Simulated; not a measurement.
Isolated molecules relaxed with PBE0-D4/def2-TZVP; ΔE leaves out vibrations. CCSD(T)/CBS is the MP2 limit (def2-TZVPP, def2-QZVPP) plus CCSD(T) − MP2 in def2-TZVPP, frozen cores. DFT in def2-TZVPP. B3LYP here is the variant with VWN-RPA as its local correlation; programs differ in this. For As outer-core shells are correlated without core-valence functions, which leaves a few kJ/mol of doubt a bond. Scalar relativity is left out up to krypton. One conformer a species, not always the lowest.

Reaction (redistribution): `O[AsH][SiH3]` + `BSC=C` → `O[AsH2]` + `BSC(=C)[SiH3]`

| level | ΔE (kcal/mol) |
| --- | --- |
| B3LYP-D4 | 5.8 |
| ωB97M-V | 5.0 |
| PBE | 8.0 |
| r2SCAN | 6.6 |
| PBE0 | 7.5 |
| SCS-MP2/def2-TZVPP | 4.2 |
| HF/def2-QZVPP | 6.2 |
| SCS-MP2/def2-QZVPP | 4.3 |

Task: What does CCSD(T)/CBS give? (Estimate.)

Result: Computed: +5.0 kcal/mol. The listed levels differ from it by 0.8, 0.0, 3.0, 1.6, 2.5, -0.8, 1.2, -0.7 kcal/mol.

Largest T1 diagnostic among the species: 0.014.

The D4 term adds −1.7 kcal/mol with B3LYP and −0.9 kcal/mol with PBE0; it sums over pairs of atoms, weighted by their polarisabilities, and B3LYP, whose exchange is more repulsive, gets the larger term. In def2-TZVPP, CCSD(T) changes the Hartree–Fock value by −1.7 kcal/mol (the triples alone add −0.4 kcal/mol) and MP2 changes it by −2.4 kcal/mol.

CCSD(T)/CBS has its own doubt, a few kJ/mol and more with outer-core shells, so smaller differences from it don't rank the levels.

Wall times of runs on species here (5 to 12 atoms): PBE0-D4/def2-TZVPP single point (4 runs), 1.1 to 4.2 s each on 2 to 4 threads; B97M-V/def2-TZVPP single point (3 runs), 3.9 to 11 s each on 2 threads; PBE0-D4/def2-TZVP relaxation (4 runs), 8 to 37 s each on 2 to 4 threads; PBE0-D4/def2-TZVP vibrational analysis (3 runs), 28 s to 1.9 min each on 2 threads. They ran on AMD EPYC 7B13 or Arm Neoverse V1. The hosts were shared, and the program was a development build.
